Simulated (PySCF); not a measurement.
## Identify the compound

The spectra below were simulated for a compound C₃H₁₄AlNOSi.

1H NMR (500 MHz, computed): δ 5.30 (s, 3H), 4.06 (br, 2H), 2.42 (s, 9H).

13C{1H} NMR (computed): δ 46.8 (CH3).

- geometry: PBE0-D3(BJ)/def2-SVP
- shielding tensors at KT2/pcSseg-1 (GIAO)
- program: PySCF 2.14.0 with density-fitted response routines
- no relativistic terms, one computed conformer, gas phase, rapidly exchanging positions averaged

δ = σ(ref) − σ, references computed at the same level: TMS for 1H (31.18 ppm) and 13C (183.22 ppm).

**Question.** Propose a structure and justify it.

**Answer.** 
1. 1 carbon signal for 3 carbons: some carbons are equivalent by symmetry or fast rotation.
2. Carbon types of the structure: 3 × CH3, leaving 5 H on heteroatoms.
3. δC 46.8: methyl carbon bonded to N; pulled downfield by the heteroatom.
4. δH 5.30: hydrogen on a silicon bonded to O.
5. δH 4.06: hydrogen on an aluminium bonded to N, O.
6. δH 2.42: hydrogen on a methyl carbon bonded to N; its carbon carries N, hence the downfield position.

The compound is SMILES C[N+](C)(C)[AlH2-][O][SiH3].

This is the structure that produced the data.

Hydrides on Al or Ga are broadened by the quadrupolar metal nucleus. Shifts are as computed. Against solution values, carbons near 30 ppm lie about +2 ppm off and those near 130 ppm about -5 ppm. Of 1309 compounds with measured shifts, 239 miss one by over three times the rms of a fit or turn the order of signals round; such compounds aren't used in these exercises. No couplings were computed; multiplicities are counted from neighbouring protons, with m where these are inequivalent, close in shift, in a saturated or five-membered ring or joined by F or P, and br s for small geminal =CH2 splittings.

Timing: a run of the KT2/pcSseg-1 NMR shielding calculation behind this (21 atoms in its input) took 40 s on one thread of Arm Neoverse V2, with a peak memory of 0.79 GiB. The host was shared, so the time is rough.
